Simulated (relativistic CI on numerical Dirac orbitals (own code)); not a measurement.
## Es: what numerical and physical settings do to a radial Dirac CI calculation

Reference input:

```
atom Es  Z=99  charge=0  electrons=99
nucleus A=252  rms_radius_fm=5.8505
hamiltonian dirac-coulomb  breit=on  qed=on  c_scale=1
orbitals kli  potential=per-configuration
slater_scale 1
correlation none
mixing on
grid step=0.0125 r_max=323.6
scf mixing=0.4 start=green max_iterations=150 tolerance=2e-08 node_fill=0.05
configurations
  [Rn] 5f11 7s2
end
```

Computed lowest total energy -33868.29243 Ha, first excitation 10211.5 cm⁻¹, 19 SCF steps. Runs with settings changed; * marks those that are bad on purpose (the QED terms keep the true α when c is scaled):

```csv
Changed,Outcome,Lowest level,ΔE (Ha),First excitation (cm⁻¹),SCF steps,Message
Breit term off,converged,5f11 4I°_15/2,-49.3,10091.6,19,
"Breit term off, SCF tolerance 1e-05",converged,5f11 4I°_15/2,-49.3,10091.6,15,
SCF tolerance 1e-06,converged,5f11 4I°_15/2,-1.29e-06,10211.5,16,
speed of light × 1.25,converged,5f11 4I°_15/2,1450,7257.5,12,
end of the grid at 9.71 bohr *,not converged,,,,15,orbital 6p1/2 not found
charge 1 *,refused,,,,0,"configuration [Rn] 5f11 7s2 has 99 electrons, the ion has 98"
```

With so few configurations and no correlation, terms lie too far apart (by 10 to 50 % near neutrality), their order can be wrong, and levels of other configurations are missing.
